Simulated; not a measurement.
Reaction (formal exchange of groups at a B–C bond): `CCCBN` + `C=C[SiH3]` → `C=C([SiH3])BN` + `CCC`

Gas-phase electronic energies from the program, PBE0-D4/def2-TZVP geometries. CBS: MP2 limit from def2 TZ/QZ plus the TZ coupled-cluster correction, frozen cores. Functionals use def2-TZVPP. B3LYP here is the variant with VWN-RPA as its local correlation; programs differ in this. Each species was taken in one conformer, which may not be the lowest.

Question: Is it downhill or uphill in electronic energy at CCSD(T)/CBS, and by how much? (Estimate.)

Answer: The calculation gave: Downhill: ΔE = -0.29 eV.

Question: What do these levels give: PBE-D4, B3LYP-D4, ωB97X-V, ωB97M-V, B2PLYP, PBE, PBE0, HF/def2-TZVPP, MP2/def2-TZVPP, SCS-MP2/def2-TZVPP, MP2/CBS(def2), CCSD/CBS(def2)? (Estimate.)

Answer: the program gave: PBE-D4 -0.32, B3LYP-D4 -0.32, ωB97X-V -0.27, ωB97M-V -0.28, B2PLYP -0.30, PBE -0.30, PBE0 -0.29, HF/def2-TZVPP -0.28, MP2/def2-TZVPP -0.32, SCS-MP2/def2-TZVPP -0.30, MP2/CBS(def2) -0.31, CCSD/CBS(def2) -0.27 eV.

Largest T1 diagnostic among the species: 0.013.

The D4 term adds −0.03 eV with B3LYP and −0.02 eV with PBE0; it sums over pairs of atoms, weighted by their polarisabilities, and B3LYP, whose exchange is more repulsive, gets the larger term.

Wall times of runs on species here (9 to 15 atoms): PBE0-D4/def2-TZVPP single point (4 runs), 1.9 to 3.3 s each; CCSD(T)/def2-TZVPP single point (4 runs), 19 s to 10 min each. They ran on 2 to 4 threads of Arm Neoverse V1 or Arm Neoverse V2 (where recorded). Some hosts were shared, so the times are rough. The program was a development build.
